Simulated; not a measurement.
Species: Ra V. Configuration: [Xe] 4f14 5d10 6s1 6p5 (not the ground configuration).

All-electron calculation, Dirac Kohn-Sham, PBEsol, spin-unpolarised, spherical densities, finite nucleus; open shells are shared between the two j in proportion to 2j + 1; Fermi nuclear charge, rms radius 5.7211 fm. Program: a radial shooting solver on a logarithmic mesh with Libxc functionals.

Energy parts (eV):
| part | energy |
|---|---|
| total | -681051.51 |
| kinetic | 814809.42 |
| electron-nucleus | -1737846.81 |
| Hartree | 253791.72 |
| exchange-correlation | -11805.84 |

Orbitals (lengths in bohr, moments of r in powers of bohr):
orbital,occ.,eigenvalue (eV),<1/r>,small-component weight
1s1/2,2,-103906.2,113.4,1.15e-01
2s1/2,2,-19110.56,28.41,2.68e-02
2p1/2,2,-18417.71,28.38,2.70e-02
2p3/2,4,-15344.34,21.64,2.32e-02
3s1/2,2,-4769.207,10.38,9.14e-03
3p1/2,2,-4451.281,10.30,9.10e-03
3p3/2,4,-3751.777,8.522,7.99e-03
3d3/2,4,-3234.192,8.425,7.88e-03
3d5/2,6,-3089.061,8.051,7.60e-03
4s1/2,2,-1199.119,4.438,3.25e-03
4p1/2,2,-1057.342,4.331,3.16e-03
4p3/2,4,-879.1485,3.718,2.73e-03
4d3/2,4,-649.3870,3.533,2.52e-03
4d5/2,6,-616.2725,3.402,2.42e-03
4f5/2,6,-315.4202,3.113,2.07e-03
4f7/2,8,-307.1843,3.063,2.03e-03
5s1/2,2,-280.2277,1.929,9.86e-04
5p1/2,2,-227.3215,1.816,8.97e-04
5p3/2,4,-188.0195,1.593,7.57e-04
5d3/2,4,-110.8270,1.360,5.74e-04
5d5/2,6,-105.1907,1.313,5.44e-04
5f5/2,0,-31.0109,0.7788,2.05e-04
5f7/2,0,-30.5286,0.7643,1.98e-04
6s1/2,1,-70.8762,0.8159,2.38e-04
6p1/2,1.66667,-55.7990,0.7285,1.94e-04
6p3/2,3.33333,-48.9187,0.6501,1.62e-04
7s1/2,0,-27.5541,0.3926,7.16e-05

The highest occupied level is 6p3/2 at -48.919 eV. The density falls to 0.001 e/bohr^3 at r = 3.59 bohr.

Run on one thread of a shared host, so times are rough (AMD EPYC 7R43 64-Core Processor): 0.17 s of CPU time, 0.17 s wall, 14 iterations on 2266 mesh points.
